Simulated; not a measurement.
Consider the formal exchange of groups at the Al–I bond: `C[CH2][AlH][I]` + CH₃NH₂ → `C[CH2][AlH][CH2]N` + HI.

Program: an electronic-structure code. Geometries: PBE0-D4/def2-TZVP. ΔE: electronic, gas phase. CCSD(T)/CBS adds triple-zeta CCSD(T) − MP2 to the extrapolated MP2 energy (def2 sets, frozen cores). Functionals use def2-TZVPP. Elements past krypton have def2 core potentials. For I outer-core shells are correlated without core-valence functions, which leaves a few kJ/mol of doubt a bond. Each species was taken in one conformer, which may not be the lowest.

```tsv
level	ΔE (kJ/mol)	difference from CCSD(T)/CBS
PBE-D4	177.5	-10.8
r2SCAN-D4	186.3	-2.0
B2PLYP	185.8	-2.5
PBE	179.3	-9.0
HF/def2-TZVPP	203.5	15.2
CCSD/def2-TZVPP	183.9	-4.4
CCSD(T)/def2-TZVPP	182.5	-5.8
HF/def2-QZVPP	202.8	14.5
SCS-MP2/def2-QZVPP	192.2	3.9
MP2/CBS(def2)	197.9	9.6
CCSD(T)/CBS	188.3	0
```

Largest T1 diagnostic among the species: 0.009.

From PBE to PBE0 (25 % exact exchange), in def2-TZVPP and without D4, ΔE moves by +7.3 kJ/mol. In def2-TZVPP, CCSD(T) changes the Hartree–Fock value by −21.0 kJ/mol (the triples alone add −1.4 kJ/mol) and MP2 changes it by −11.4 kJ/mol.

CCSD(T)/CBS has its own doubt, a few kJ/mol and more with outer-core shells, so smaller differences from it don't rank the levels.

Wall times of runs on species here (2 to 15 atoms): PBE0-D4/def2-TZVPP single point (4 runs), 0.35 to 3.9 s each; CCSD(T)/def2-TZVPP single point (4 runs), 0.8 s to 16 min each. They ran on 2 to 4 threads of Arm Neoverse V1 (where recorded). Some hosts were shared, so the times are rough. The program was a development build.
